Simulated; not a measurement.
Fm50+, configuration [Kr] 4d10 4f4.

Calculated with a radial shooting solver on a logarithmic mesh with Libxc functionals: Dirac Kohn-Sham, exchange-only PBE, spin-unpolarised, spherical densities, finite nucleus; open shells fill j = l - 1/2 first; Fermi nuclear charge, rms radius 5.89 fm (estimated from 0.836 A^(1/3) + 0.57 fm).

Energy parts (hartree):
total: -33207.5147
kinetic: 43176.3360
electron-nucleus: -83360.8791
Hartree: 7435.9549
exchange: -458.9265

Orbitals (lengths in bohr, moments of r in powers of bohr; <r^-3> diverges for s and p1/2; r(max) is where P^2 peaks):
| orbital | occ. | eigenvalue (hartree) | <r^-3> | <r^2> | <1/r> | r(max) | small-component weight |
|---|---|---|---|---|---|---|---|
| 1s1/2 | 2 | -5310.187 | - | 0.0002052 | 143.4 | 0.006922 | 1.55e-01 |
| 2s1/2 | 2 | -1094.213 | - | 0.002976 | 37.03 | 0.04254 | 3.72e-02 |
| 2p1/2 | 2 | -1062.685 | - | 0.002004 | 37.10 | 0.02951 | 3.75e-02 |
| 2p3/2 | 4 | -847.7466 | 48080 | 0.003158 | 25.12 | 0.03954 | 3.05e-02 |
| 3s1/2 | 2 | -345.9125 | - | 0.01914 | 13.40 | 0.1205 | 1.31e-02 |
| 3p1/2 | 2 | -331.3232 | - | 0.01700 | 13.33 | 0.1108 | 1.30e-02 |
| 3p3/2 | 4 | -280.0960 | 12580 | 0.02281 | 10.16 | 0.1303 | 1.10e-02 |
| 3d3/2 | 4 | -257.3640 | 2252 | 0.01690 | 10.04 | 0.09946 | 1.09e-02 |
| 3d5/2 | 6 | -247.4901 | 1645 | 0.01841 | 9.462 | 0.1045 | 1.04e-02 |
| 4s1/2 | 2 | -147.3938 | - | 0.08069 | 6.056 | 0.2610 | 5.40e-03 |
| 4p1/2 | 2 | -140.6672 | - | 0.07859 | 5.970 | 0.2554 | 5.32e-03 |
| 4p3/2 | 4 | -124.9182 | 4013 | 0.09852 | 4.884 | 0.2885 | 4.61e-03 |
| 4d3/2 | 4 | -114.4950 | 711.1 | 0.09219 | 4.748 | 0.2726 | 4.42e-03 |
| 4d5/2 | 6 | -111.5103 | 508.5 | 0.09762 | 4.546 | 0.2813 | 4.26e-03 |
| 4f5/2 | 4 | -98.70095 | 140.1 | 0.07989 | 4.357 | 0.2275 | 3.94e-03 |
| 4f7/2 | 0 | -97.78131 | 130.3 | 0.08204 | 4.282 | 0.2310 | 3.87e-03 |

The highest occupied level is 4f5/2 at -2685.8 eV. The density falls to 0.001 e/bohr^3 at r = 0.85 bohr. The electron density at the nucleus is 1.215e+07 e/bohr^3. Summed over all electrons, <r^2> = 2.351 bohr^2, which gives a Langevin (diamagnetic) susceptibility term of -1.86 x 10^-6 cm^3/mol. For comparison, the ionisation energy in NIST's Atomic Spectra Database is 2680 eV (theoretical). In exact Kohn-Sham theory the highest level is minus the ionisation energy, but local and semilocal functionals leave it too shallow, through self-interaction and a potential that decays too fast; potentials with the right tail come closer.

Beside tabulated values, note that spin-unpolarised runs miss the spin-polarisation part of the exchange energy of open shells.

The calculation behind this took 0.11 s of wall time on one thread (processor not recorded).
